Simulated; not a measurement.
Computed order of ionisation of copernicium. At each step one electron was removed from each of the four highest sub-shells of the ion before, moves of one valence electron (up to charge 6) and the configuration listed by NIST were tried, and the lowest configuration was kept. Method: Dirac Kohn-Sham, BLYP, spin-unpolarised, spherical densities, finite nucleus; Fermi nuclear charge, rms radius of each element as measured or else 0.836 A^(1/3) + 0.57 fm; computed with a radial shooting solver on a logarithmic mesh with Libxc functionals. Sub-shells are occupied by j as written (lower j first in brackets).

species,lowest configuration found,margin to the next tried (eV),IE (eV)
Cn14+,"[Hg] 5f14 6p(1/2: 2, 3/2: 2)",34.148,281.09
Cn15+,"[Hg] 5f14 6p(1/2: 2, 3/2: 1)",36.937,301.71
Cn16+,"[Hg] 5f14 6p(1/2: 2, 3/2: 0)",39.825,365.42
Cn17+,"[Hg] 5f(5/2: 6, 7/2: 7) 6p(1/2: 2, 3/2: 0)",7.001,396.12
Cn18+,"[Hg] 5f(5/2: 6, 7/2: 6) 6p(1/2: 2, 3/2: 0)",7.199,427.46
Cn19+,"[Hg] 5f(5/2: 6, 7/2: 5) 6p(1/2: 2, 3/2: 0)",6.002,459.41
Cn20+,"[Hg] 5f(5/2: 6, 7/2: 4) 6p(1/2: 2, 3/2: 0)",1.589,489.00
Cn21+,"[Hg] 5f(5/2: 6, 7/2: 4) 6p(1/2: 1, 3/2: 0)",2.979,514.69
Cn22+,"[Hg] 5f(5/2: 6, 7/2: 4)",5.730,549.20
Cn23+,"[Hg] 5f(5/2: 6, 7/2: 3)",8.022,583.22
Cn24+,"[Hg] 5f(5/2: 6, 7/2: 2)",8.233,617.80
Cn25+,"[Hg] 5f(5/2: 6, 7/2: 1)",8.446,652.95
Cn26+,"[Hg] 5f(5/2: 6, 7/2: 0)",8.662,697.51
Cn27+,"[Hg] 5f(5/2: 5, 7/2: 0)",9.225,734.19

Spin polarisation and multiplet splitting are left out, so open shells lie too high by an amount that depends on their filling.

Cost: 15 timed runs behind this took 0.22 to 0.27 s of wall time each (median 0.25 s), on one thread (processor not recorded).
